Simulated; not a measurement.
Input for the program: R-B3LYP-D3(BJ)/def2-TZVP on BFH4O (SMILES BF.O).

Input:
```yaml
crystal:
  periodic: [false, false, false]
  atoms:
    - {symbol: B, position_ang: [-0.54976310, 0.43866237, 0.03597586]}
    - {symbol: H, position_ang: [-0.84951776, 0.66415988, 1.13855060]}
    - {symbol: H, position_ang: [-1.40569569, 0.13660646, -0.71236620]}
    - {symbol: F, position_ang: [0.31258575, 1.34509526, -0.50319339]}
    - {symbol: O, position_ang: [0.48036243, -0.95921404, 0.14292245]}
    - {symbol: H, position_ang: [1.24685910, -0.60792644, 0.61977153]}
    - {symbol: H, position_ang: [0.68856332, -1.07408613, -0.83355205]}
basis:
  gaussian:
    orbitals: def2-TZVP
hamiltonian:
  xc: b3lyp
  dispersion: d3bj
relax: {f_tol: 0.003, max_steps: 120}
```

Program output:

```
WARN dft: RAYON_NUM_THREADS=1 ignored (pool sized by the plan → 1); use --threads N
Functional definition: B3LYP
integrals: 0.03 GiB planned
652 factors; their error is unknown
mean field: 0.31 GiB planned
mean field evaluation 1: about -5504.6532 eV, gradient 5.2e1 eV
mean field evaluation 2: about -5500.5058 eV, gradient 7.5e1 eV
mean field evaluation 4: about -5509.1721 eV, gradient 1.7e0 eV
mean field evaluation 8: about -5509.1770 eV, gradient 1.8e-2 eV
mean field evaluation 16: about -5509.1841 eV, gradient 3.8e-5 eV
mean field -5509.18410691 eV, -202.4587816697 hartree, gradient 3.8e-5 eV, S^2 0.000000; 0 other end points of the search recorded, 0 dependent functions left out
the calculation of the forces begins
reference -5509.18430974 eV, -202.4587891237 hartree; 13, 13 occupied and 104, 104 virtual orbitals, 652 factors
relax step   1: F+E_penalty+E_count = -5509.30838230 eV  Δ(F+E_penalty+E_count) = +0.000e0 eV  max|allowed force component| = 1.713e0 eV/Å  Δτ_max = 0.0000 Å  (25 SCF iters, accepted)
these checks for a lower state are left out or cut short: starts, cluster_reference, orbital_swaps, neighbouring_geometries, increment
integrals: 0.03 GiB planned
652 factors; their error is unknown
mean field: 0.31 GiB planned
mean field -5509.30830807 eV, -202.4633459781 hartree, gradient 1.9e-5 eV, S^2 0.000000; 0 other end points of the search recorded, 0 dependent functions left out
the calculation of the forces begins
reference -5509.30851243 eV, -202.4633534885 hartree; 13, 13 occupied and 104, 104 virtual orbitals, 652 factors
relax step   2: F+E_penalty+E_count = -5509.43277262 eV  Δ(F+E_penalty+E_count) = -1.244e-1 eV  max|allowed force component| = 6.532e-1 eV/Å  Δτ_max = 0.0713 Å  (29 SCF iters, accepted)
these checks for a lower state are left out or cut short: starts, cluster_reference, orbital_swaps, neighbouring_geometries, increment
integrals: 0.03 GiB planned
652 factors; their error is unknown
mean field: 0.31 GiB planned
mean field -5509.32939693 eV, -202.4641209796 hartree, gradient 1.9e-5 eV, S^2 0.000000; 0 other end points of the search recorded, 0 dependent functions left out
the calculation of the forces begins
reference -5509.32960098 eV, -202.4641284782 hartree; 13, 13 occupied and 104, 104 virtual orbitals, 652 factors
relax step   3: F+E_penalty+E_count = -5509.45313636 eV  Δ(F+E_penalty+E_count) = -2.036e-2 eV  max|allowed force component| = 1.931e-1 eV/Å  Δτ_max = 0.0494 Å  (30 SCF iters, accepted)
these checks for a lower state are left out or cut short: starts, cluster_reference, orbital_swaps, neighbouring_geometries, increment
integrals: 0.03 GiB planned
652 factors; their error is unknown
mean field: 0.31 GiB planned
mean field evaluation 32: about -5509.3256 eV, gradient 1.4e-3 eV
mean field -5509.33172797 eV, -202.4642066437 hartree, gradient 1.9e-5 eV, S^2 0.000000; 0 other end points of the search recorded, 0 dependent functions left out
the calculation of the forces begins
reference -5509.33193223 eV, -202.4642141501 hartree; 13, 13 occupied and 104, 104 virtual orbitals, 652 factors
relax step   4: F+E_penalty+E_count = -5509.45539930 eV  Δ(F+E_penalty+E_count) = -2.263e-3 eV  max|allowed force component| = 8.689e-2 eV/Å  Δτ_max = 0.0092 Å  (30 SCF iters, accepted)
these checks for a lower state are left out or cut short: starts, cluster_reference, orbital_swaps, neighbouring_geometries, increment
integrals: 0.03 GiB planned
652 factors; their error is unknown
mean field: 0.31 GiB planned
mean field -5509.33271982 eV, -202.4642430935 hartree, gradient 1.9e-5 eV, S^2 0.000000; 0 other end points of the search recorded, 0 dependent functions left out
the calculation of the forces begins
reference -5509.33292423 eV, -202.4642506054 hartree; 13, 13 occupied and 104, 104 virtual orbitals, 652 factors
relax step   5: F+E_penalty+E_count = -5509.45635410 eV  Δ(F+E_penalty+E_count) = -9.548e-4 eV  max|allowed force component| = 5.181e-2 eV/Å  Δτ_max = 0.0135 Å  (31 SCF iters, accepted)
these checks for a lower state are left out or cut short: starts, cluster_reference, orbital_swaps, neighbouring_geometries, increment
integrals: 0.03 GiB planned
652 factors; their error is unknown
mean field: 0.31 GiB planned
mean field -5509.33339753 eV, -202.4642679991 hartree, gradient 1.9e-5 eV, S^2 0.000000; 0 other end points of the search recorded, 0 dependent functions left out
the calculation of the forces begins
reference -5509.33360205 eV, -202.4642755148 hartree; 13, 13 occupied and 104, 104 virtual orbitals, 652 factors
relax step   6: F+E_penalty+E_count = -5509.45692618 eV  Δ(F+E_penalty+E_count) = -5.721e-4 eV  max|allowed force component| = 7.059e-3 eV/Å  Δτ_max = 0.0188 Å  (30 SCF iters, accepted)
these checks for a lower state are left out or cut short: starts, cluster_reference, orbital_swaps, neighbouring_geometries, increment
integrals: 0.03 GiB planned
652 factors; their error is unknown
mean field: 0.31 GiB planned
mean field -5509.33342756 eV, -202.4642691025 hartree, gradient 1.9e-5 eV, S^2 0.000000; 0 other end points of the search recorded, 0 dependent functions left out
the calculation of the forces begins
reference -5509.33363206 eV, -202.4642766179 hartree; 13, 13 occupied and 104, 104 virtual orbitals, 652 factors
relax step   7: F+E_penalty+E_count = -5509.45694830 eV  Δ(F+E_penalty+E_count) = -2.212e-5 eV  max|allowed force component| = 1.306e-3 eV/Å  Δτ_max = 0.0070 Å  (32 SCF iters, accepted)
these checks for a lower state are left out or cut short: starts, cluster_reference, orbital_swaps, neighbouring_geometries, increment
integrals: 0.03 GiB planned
652 factors; their error is unknown
mean field: 0.31 GiB planned
mean field evaluation 64: about -5509.3334 eV, gradient 1.9e-5 eV
mean field -5509.33343915 eV, -202.4642695285 hartree, gradient 1.9e-5 eV, S^2 0.000000; 0 other end points of the search recorded, 0 dependent functions left out
the calculation of the forces begins
reference -5509.33364365 eV, -202.4642770438 hartree; 13, 13 occupied and 104, 104 virtual orbitals, 652 factors
relax step   8: F+E_penalty+E_count = -5509.45695267 eV  Δ(F+E_penalty+E_count) = -4.370e-6 eV  max|allowed force component| = 3.009e-3 eV/Å  Δτ_max = 0.0051 Å  (31 SCF iters, accepted)
these checks for a lower state are left out or cut short: starts, cluster_reference, orbital_swaps, neighbouring_geometries, increment
integrals: 0.03 GiB planned
652 factors; their error is unknown
mean field: 0.31 GiB planned
mean field -5509.33343705 eV, -202.4642694511 hartree, gradient 1.9e-5 eV, S^2 0.000000; 0 other end points of the search recorded, 0 dependent functions left out
the calculation of the forces begins
reference -5509.33364155 eV, -202.4642769664 hartree; 13, 13 occupied and 104, 104 virtual orbitals, 652 factors
relax step   9: F+E_penalty+E_count = -5509.45695329 eV  Δ(F+E_penalty+E_count) = -6.216e-7 eV  max|allowed force component| = 1.290e-3 eV/Å  Δτ_max = 0.0014 Å  (33 SCF iters, accepted)
integrals: 0.03 GiB planned
652 factors; their error is unknown
mean field: 0.31 GiB planned
mean field -5509.33343705 eV, -202.4642694511 hartree, gradient 1.9e-5 eV, S^2 0.000000; 1 other end points of the search recorded, 0 dependent functions left out
the calculation of the forces begins
reference -5509.33364155 eV, -202.4642769664 hartree; 13, 13 occupied and 104, 104 virtual orbitals, 652 factors
Total energy: -5509.45715780 eV, -202.4688161048 hartree
Atom 0 at    -0.578625     0.513916     0.015387 Å, force     0.000812    -0.000716     0.001109 eV/Å
Atom 1 at    -0.814259     0.658276     1.183670 Å, force    -0.000987     0.001136     0.000210 eV/Å
Atom 2 at    -1.433254     0.100706    -0.719582 Å, force     0.000454     0.000016     0.000112 eV/Å
Atom 3 at     0.279321     1.439082    -0.534657 Å, force    -0.000170    -0.000408    -0.000117 eV/Å
Atom 4 at     0.458550    -0.929547     0.101568 Å, force    -0.000088    -0.000339    -0.001290 eV/Å
Atom 5 at     1.237191    -0.710819     0.633085 Å, force    -0.000468     0.000089    -0.000936 eV/Å
Atom 6 at     0.774471    -1.128316    -0.791362 Å, force     0.000447     0.000222     0.000911 eV/Å
Dipole moment:     0.580061    -0.600088    -0.012573 e Å
```

Self-consistency was reached.

Cost: very roughly 40 core-seconds.
